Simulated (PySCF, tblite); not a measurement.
Isomers of C6H7N2 (doublet state), one GFN2-xTB conformer each. Single-point energies are computed at B3LYP/pcH-1 (PySCF, gas phase, no added dispersion term), electronic only. GFN2-xTB treats the open shell by occupation alone, and not every SCF solution was tested for stability.

Question: Rank them by B3LYP/pcH-1 energy, lowest first (kJ/mol).
A. `[H]/N=C1\C[C@H]2C=N[C]1C2` [radical]
B. `[CH2:1][C:2](=[CH2:3])/[N:4]=[CH:5]\[CH2:6][C:7]#[N:8]` (doublet state) with H–C1–C2–C3 4° and 179°, C1–C2–N4–C5 -62°, N4–C5–C6–C7 106°
C. `[CH2:1]=[CH:2][C@H:3]([NH:4])/[CH:5]=[CH:6]/[C:7]#[N:8]` (doublet state) with C1–C2–C3–N4 -136°, C2–C3–N4–H -157°, C2–C3–C5–C6 -3°

Answer: B (0.0), C (75.9), A (91.5).

As drawn, the highest has an N–H bond, which the lowest lacks. Neighbours under 21 kJ/mol apart (C=C[C@H]([NH])/C=C/C#N and [H]/N=C1\C[C@H]2C=N[C]1C2) can change places with a better method, another conformer or zero-point energy. GFN2-xTB itself gives, in the same order: 36.0, 164.1, 0.0. GFN2-xTB puts [H]/N=C1\C[C@H]2C=N[C]1C2 lowest instead; measured from each level's own lowest isomer, the values differ by up to 91.5 kJ/mol ([H]/N=C1\C[C@H]2C=N[C]1C2: 0.0 against 91.5).

What happens when harmonic zero-point energies from GFN2-xTB frequencies are added?

```tsv
SMILES	ZPE (kJ/mol)	electronic (kJ/mol)	with ZPE (kJ/mol)
[CH2]C(=C)/N=C\CC#N	293.4	0.0	0.0
C=C[C@H]([NH])/C=C/C#N	290.4	75.9	72.8
[H]/N=C1\C[C@H]2C=N[C]1C2	310.7	91.5	108.8
```

The zero-point energies span 20.3 kJ/mol. The order is unchanged.

Wall time of the runs with 15 atoms in the input: PySCF (3 runs), 2.4 to 2.5 min each. They ran on one thread of Intel Xeon at 2.5 GHz. The times give a sense of scale. The hosts were shared with other jobs, which can slow a run.
